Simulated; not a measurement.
Breaking the Al1–Br4 bond in AlBrFH (SMILES [F][AlH][Br]) (multiplicity 1 held, fragments rigid). Energies count from the point at 2.246 Å.
Geometry at that point (charge 0, multiplicity 1):
```xyz
4

Al     0.1426    -1.0219     0.6860
H     -0.7458    -2.2864     0.8733
F      1.5677    -0.9021     1.5014
Br    -0.4348     0.6768    -0.6658
```

Restricted levels (R-, RO-) in cc, def2 and unpolarised 6-31G sets keep to the state of the molecule at rest. Unrestricted levels (U-) break spin symmetry where that is lower. Active spaces are followed from a long bond inwards. Curves can end on different states.

Cores are frozen in the correlated methods. Filled d and f shells under p-block atoms count as core.

Codes used: unnamed code (Gaussian basis) for Hartree–Fock, density functionals and correlated methods.

| level | energy at R = 7.189 Å (kcal/mol) |
|---|---|
| R-HF/def2-SVP | 164.92 |
| U-HF/def2-SVP | 84.67 |
| U-MP2/def2-SVP | 105.22 |
| R-SCS-MP2/def2-SVP | ___ |
| R-CCSD/def2-SVP | 118.62 |
| U-CCSD(T)/def2-SVP | 102.60 |
| R-CCSDT/def2-SVP | 103.42 |
| SC-NEVPT2 on CASSCF(6,4)/def2-SVP | 104.73 |
| FIC-MRCISD+Q on CASSCF(6,4)/def2-SVP | 102.48 |

At this distance R-CCSD ends too high (118.62 kcal/mol, against 102.60 from U-CCSD(T) and 102.48 from FIC-MRCISD+Q), which is a failure of the method on a closed-shell reference and not the bond's true energy.

Q: Fill in the missing entries.

A: 
- R-SCS-MP2/def2-SVP, energy at R = 7.189 Å (kcal/mol): 111.52

Doubts at one or more of the structures used: a restricted determinant that unrestricted orbitals would lower (R-HF/def2-SVP, R-SCS-MP2/def2-SVP, R-CCSD/def2-SVP, R-CCSDT/def2-SVP); a spin-contaminated determinant (U-HF/def2-SVP, U-MP2/def2-SVP, U-CCSD(T)/def2-SVP); other coupled-cluster roots lie near (R-CCSD/def2-SVP, R-CCSDT/def2-SVP); T1 above 0.05 (R-CCSD/def2-SVP, R-CCSDT/def2-SVP); active orbitals that take no part (SC-NEVPT2 on CASSCF(6,4)/def2-SVP, FIC-MRCISD+Q on CASSCF(6,4)/def2-SVP).

The program is a quantum-chemistry and plane-wave code.
